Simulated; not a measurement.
Problem. Coulomb parameter of the 5d shell of the iridium ion Ir+ in the model configuration [Xe] 4f14 5d7 6s1, as a second difference U = [E(n + 0.5) + E(n - 0.5) - 2 E(n)] / (0.5)^2 with all orbitals relaxed. "Bare": the charge of the atom changes with n. "Screened": the 6s shell takes up the change at fixed total charge, which measures U(5d,5d) + U(6s,6s) - 2 U(5d,6s). All-electron calculation, scalar-relativistic Kohn-Sham, PBE, spin-unpolarised, spherical densities, finite nucleus; Fermi nuclear charge, rms radius 5.4032 fm. Program: a radial shooting solver on a logarithmic mesh with Libxc functionals. Estimate both.

Solution. U(bare) = 10.782 eV, U(screened by 6s) = 1.066 eV, against the Slater integral F0(5d,5d) = 14.809 eV with frozen orbitals.

Timing: 5 timed runs behind this took 0.12 s of wall time each, on one thread (processor not recorded).
